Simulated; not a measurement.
The rubidium ion Rb10+, configuration [Ne] 3s2 3p5.75 3d9 4p0.25 (fractional occupations, a model configuration).

Calculated with a radial shooting solver on a logarithmic mesh with Libxc functionals: scalar-relativistic Kohn-Sham, PBEsol, spin-polarised, spherical densities, finite nucleus; open shells are filled with parallel spins first (spin-orbit coupling, left out, can overturn this in heavy ions); Fermi nuclear charge, rms radius 4.2036 fm.

Energy parts (hartree):
total: -2942.56979
kinetic: 3014.36059
electron-nucleus: -6886.77160
Hartree: 1022.23121
exchange-correlation: -92.38999

Orbitals (lengths in bohr, moments of r in powers of bohr; <r^-3> diverges for s and p1/2):
| orbital | occ. | eigenvalue (hartree) | <r^-3> |
|---|---|---|---|
| 1s up | 1 | -560.0101 | - |
| 1s down | 1 | -559.9988 | - |
| 2s up | 1 | -81.53187 | - |
| 2s down | 1 | -81.47676 | - |
| 2p up | 3 | -73.19899 | 1645 |
| 2p down | 3 | -73.15193 | 1646 |
| 3s up | 1 | -18.26756 | - |
| 3s down | 1 | -18.17850 | - |
| 3p up | 3 | -15.57429 | 262.7 |
| 3p down | 2.75 | -15.48478 | 261.8 |
| 3d up | 5 | -11.13660 | 33.88 |
| 3d down | 4 | -11.04328 | 33.79 |
| 4s up | 0 | -6.83239 | - |
| 4s down | 0 | -6.77619 | - |
| 4p up | 0.25 | -6.00338 | 55.91 |
| 4p down | 0 | -5.94620 | 56.01 |
| 4d up | 0 | -4.71719 | 6.702 |
| 4d down | 0 | -4.65620 | 6.774 |
| 4f up | 0 | -3.54076 | 0.7189 |
| 5p up | 0 | -3.27395 | 22.47 |

The highest occupied level is 4p up at -163.36 eV. The configuration is held as typed, so some empty levels lie below it. The spin density at the nucleus is -1.115 e/bohr^3 (1s -0.666, 2s -1.873, 3s 1.425). The density falls to 0.001 e/bohr^3 at r = 1.97 bohr. Summed over all electrons, <r^2> = 5.621 bohr^2, which gives a Langevin (diamagnetic) susceptibility term of -4.45 x 10^-6 cm^3/mol. Spin moment in Bohr magnetons: 1.5.

Cost: the calculation behind this took 0.21 s of wall time on one thread (processor not recorded).
